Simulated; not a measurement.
Reactions of CH$_{5}$NSeSi (`N=C[SiH2][SeH]`).

Isolated molecules relaxed with PBE0-D4/def2-TZVP; ΔE leaves out vibrations. CCSD(T)/CBS adds triple-zeta CCSD(T) − MP2 to the extrapolated MP2 energy (def2 sets, frozen cores). This one scheme is used for every species. DFT in def2-TZVPP. B3LYP here is the variant with VWN-RPA as its local correlation; programs differ in this. For Se outer-core shells are correlated without core-valence functions, which leaves a few kJ/mol of doubt a bond. Scalar relativity is left out up to krypton. One conformer a species, not always the lowest.

| reaction | CCSD(T)/CBS(def2) (kJ/mol) |
| --- | --- |
| `N=C[SiH2][SeH]` + `OCF` → `N=COCF` + `[SiH3][SeH]` | 27 |
| `N=C[SiH2][SeH]` + `OCF` → `FCO[SiH2][SeH]` + `C=N` | ? |
| `N=C[SiH2][SeH]` + `COCO` → `COC(O)[SeH]` + `N=C[SiH3]` | 119 |
| `N=C[SiH2][SeH]` + `C[SiH3]` → `C[SiH2][SiH2]C=N` + H₂Se | 61 |
| `N=C[SiH2][SeH]` + `N[SiH3]` → `[SiH3]N[SiH2][SeH]` + `C=N` | -76 |
| `N=C[SiH2][SeH]` + `P[SeH]` → `P[Se][SiH2][SeH]` + `C=N` | -78 |
| `N=C[SiH2][SeH]` + H–F → `N=C[SiH2]F` + H₂Se | -63 |
| `N=C[SiH2][SeH]` + HCl → `Cl[SiH2][SeH]` + `C=N` | -100 |
| `N=C[SiH2][SeH]` + PH₃ → `P[SeH]` + `N=C[SiH3]` | ? |
| `N=C[SiH2][SeH]` + NH₃ → `N=C[SiH2]N` + H₂Se | ? |

Problem. Fill in the missing values. (An estimate is asked.)

Solution. The program gave: `N=C[SiH2][SeH]` + `OCF` → `FCO[SiH2][SeH]` + `C=N`: -101.9 kJ/mol; `N=C[SiH2][SeH]` + PH₃ → `P[SeH]` + `N=C[SiH3]`: +52.0 kJ/mol; `N=C[SiH2][SeH]` + NH₃ → `N=C[SiH2]N` + H₂Se: +18.2 kJ/mol.

Largest T1 diagnostic: 0.013, for `N=COCF`.

Wall times of runs on species here (2 to 14 atoms): PBE0-D4/def2-TZVPP single point (23 runs), 0.15 to 19 s each; PBE0-D4/def2-TZVP vibrational analysis (18 runs), 1.2 s to 7.7 min each. They ran on 2 to 4 threads of various AMD EPYC, Arm Neoverse and Intel Xeon processors (where recorded). Some hosts were shared, so the times are rough. The program was a development build.
